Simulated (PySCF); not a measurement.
Input of a run (PBE0-D3(BJ)/def2-SVP geometry optimisation, gas phase, def2 core potentials past Kr (PySCF 2.14.0)), started from GFN1-xTB:
```
{"job": {"xc": "PBE0", "basis": "def2-SVP", "d3": "d3bj", "grid": 1, "maxiter": 30, "shake": 0.03, "kind": "geom"}, "charge": 0, "multiplicity": 1}
Hf    -0.115890     0.432020     0.029030
C     -0.530340     1.800750    -1.772230
C     -0.795600     1.764460     1.747620
O      1.827690     0.208540     0.119560
Si     2.173440    -1.372000     0.057660
O      0.783540    -2.268900    -0.016550
Si    -0.841880    -2.419600    -0.097260
O     -1.435180    -0.898030    -0.097960
H     -1.577930     1.878830    -1.999950
H     -0.196830     2.844830    -1.575820
H      0.009570     1.440600    -2.620090
H      0.054070     2.517720     2.040210
H     -0.970470     1.197710     2.652060
H     -1.717000     2.341450     1.638220
H      2.932150    -1.643760    -1.112620
H      2.837500    -1.666290     1.350620
H     -1.292550    -3.100600     1.076480
H     -1.200610    -3.040770    -1.341250
```

Output (energies in Eh, forces in Eh/bohr):
```
step   0  E = -934.16629334  max force = 0.103420
step   1  E = -934.19459184  max force = 0.014051
step   2  E = -934.19788016  max force = 0.012842
step   3  E = -934.19992987  max force = 0.010607
step   4  E = -934.20128406  max force = 0.009969
step   5  E = -934.20427818  max force = 0.017235
step   6  E = -934.20586417  max force = 0.014796
step   7  E = -934.20760781  max force = 0.005167
step   8  E = -934.20799846  max force = 0.004024
step   9  E = -934.20810680  max force = 0.002302
step  10  E = -934.20815933  max force = 0.000885
step  11  E = -934.20818215  max force = 0.000599
step  12  E = -934.20819306  max force = 0.000588
step  13  E = -934.20819998  max force = 0.000589
step  14  E = -934.20820457  max force = 0.000596
step  15  E = -934.20820272  max force = 0.000931
step  16  E = -934.20821100  max force = 0.001015
step  17  E = -934.20823986  max force = 0.000592
step  18  E = -934.20825141  max force = 0.000798
step  19  E = -934.20826625  max force = 0.000655
step  20  E = -934.20828306  max force = 0.000711
step  21  E = -934.20830115  max force = 0.000593
step  22  E = -934.20831528  max force = 0.001009
step  23  E = -934.20832070  max force = 0.000756
step  24  E = -934.20833051  max force = 0.000358
optimisation converged
```

Task: Summarise the run.

Result: The energy falls by 26.4 kcal/mol over 25 energy and gradient evaluations, the largest force component goes from 0.1034 to 3.6e-04 Eh/bohr, and the atoms move by 0.210 Å rms after alignment. Among the bonds, Hf1–C2 and Hf1–O8 change most and about equally (-0.075 to +0.076 Å). Bonds longer at the end by more than 0.005 Å: 12 of 18; shorter: 4. Among the angles that change most is O4–Hf1–O8, from 128.3° to 99.9°. Among the dihedrals that turn most is O4–Hf1–C3–H12, from 29° to 55°. The energy rose by more than 1e-6 Eh at step 15. The first step brought 67 % of the lowering.

Task: What are the final bond lengths?

Result: Hf1–C2 2.225 Å, Hf1–C3 2.224 Å, Hf1–O4 1.955 Å, Hf1–O8 1.954 Å, C2–H9 1.106 Å, C2–H10 1.107 Å, C2–H11 1.104 Å, C3–H12 1.106 Å, C3–H13 1.104 Å, C3–H14 1.107 Å, O4–Si5 1.666 Å, Si5–O6 1.663 Å, Si5–H15 1.487 Å, Si5–H16 1.487 Å, O6–Si7 1.663 Å, Si7–O8 1.666 Å, Si7–H17 1.487 Å, Si7–H18 1.487 Å. Numbering counts from 1 in the input's order; the species is (Me)2Hf(OSiH2)2O (C2H10HfO3Si2).

The run used 188 basis functions and 170 SCF cycles in all. On one thread, Arm Neoverse V1 (aarch64), shared host, this took 11 min of wall time and 0.83 GiB of memory at its peak.

No frequency check.
